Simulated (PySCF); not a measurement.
Here is a job for PySCF.
```python
from pyscf import gto, scf, dft

mol = gto.Mole()
mol.atom = '''
    B     0.904057    0.000133   -0.001285
    B    -0.904057   -0.000133    0.001285
    H    -0.000154    0.950460   -0.009946
    H     1.511595    0.010746    1.003479
    H     1.508740   -0.010300   -1.007772
    H     0.000154   -0.950460    0.009946
    H    -1.508740    0.010300    1.007772
    H    -1.511595   -0.010746   -1.003479
'''
mol.basis = 'pcseg-2'
mol.charge = 0
mol.spin = 0
mol.verbose = 4
mol.build()

mf = dft.RKS(mol)
mf.xc = 'blyp'
mf = mf.density_fit(auxbasis='def2-universal-jkfit')
mf.kernel()
mf.analyze()
```

Q: What dipole moment does DF-BLYP/pcseg-2 (PySCF) give?

A: 0.00 D

Q: Give the HOMO energy at the level DF-BLYP/pcseg-2.

A: -7.83 eV

Q: Give the nuclear repulsion energy at the level DF-BLYP/pcseg-2.

A: 31.9582 Eh

Q: Predict the HOMO-LUMO gap from DF-BLYP/pcseg-2.

A: 5.90 eV

Q: Predict the total energy from DF-BLYP/pcseg-2.

A: -53.2461 Eh

Q: Estimate the number of basis functions that DF-BLYP/pcseg-2 returns for this input.

A: 144
